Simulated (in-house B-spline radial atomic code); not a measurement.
Fm6+: [Xe] 4f14 5d10 5f8 6s2 6p5 9d1 (an excited or competing configuration)

All numbers are computed (Dirac-Hartree-Fock, average of configuration; Fermi nucleus of rms radius 5.88517 fm) with an all-electron radial atomic-structure program (B-spline basis), not measured.

Effective charges: Z_r = [3n² - l(l+1)]/(2<r>) from the radius, Z_e = n√(-2ε) from the energy, and Slater's rules. Values are occupation-weighted means over j. An effective charge above Z reflects the relativistic contraction of the inner shells.

```csv
shell,electrons,ε (eV),<r> (bohr),Z_r,Z_e,Slater
1s,2,-143140,0.01201,124.95,102.57,99.70
2s,2,-27909,0.04946,121.30,90.58,95.85
2p,6,-23073,0.04713,106.09,82.36,95.85
3s,2,-7399,0.1293,104.41,69.96,88.75
3p,6,-6044.2,0.1344,93.01,63.23,88.75
3d,10,-4761,0.1248,84.16,56.12,78.85
4s,2,-2098.9,0.279,86.03,49.68,72.25
4p,6,-1644.8,0.3011,76.40,43.98,72.25
4d,10,-1162.9,0.314,66.88,36.98,60.85
4f,14,-711.43,0.3045,59.11,28.92,49.45
5s,2,-578.63,0.5698,65.81,32.61,42.35
5p,6,-427.98,0.6384,57.18,28.04,42.35
5d,10,-258.53,0.7371,46.80,21.80,28.85
6s,2,-163.19,1.194,45.23,20.78,15.80
6p,5,-119.42,1.396,37.96,17.78,15.80
5f,8,-110.73,0.9495,33.18,14.26,19.55
9d,1,-16.608,8.267,14.33,9.94,7.00
```

The least bound orbital is 9d5/2 at -16.52 eV, and it is also the most diffuse (<r> = 8.31 bohr).

Spin-orbit splittings of the orbital energies (j = l + 1/2 above j = l - 1/2 when positive): 2p 5852 eV, 3p 1390 eV, 3d 265.1 eV, 4p 381.7 eV, 4d 68.15 eV, 4f 18.68 eV, 5p 98.69 eV, 5d 15.17 eV, 6p 21.11 eV, 5f 2.392 eV, 9d 0.2089 eV.

For the 1s electron the small component carries 15.5 % of the norm, the zero-frequency Breit interaction raises the level by 687.7 eV, self-energy by 496.5 eV, and vacuum polarisation lowers it by 141.1 eV.

Timing: the run behind this needed 3.1 s of wall time on one thread (processor not recorded).
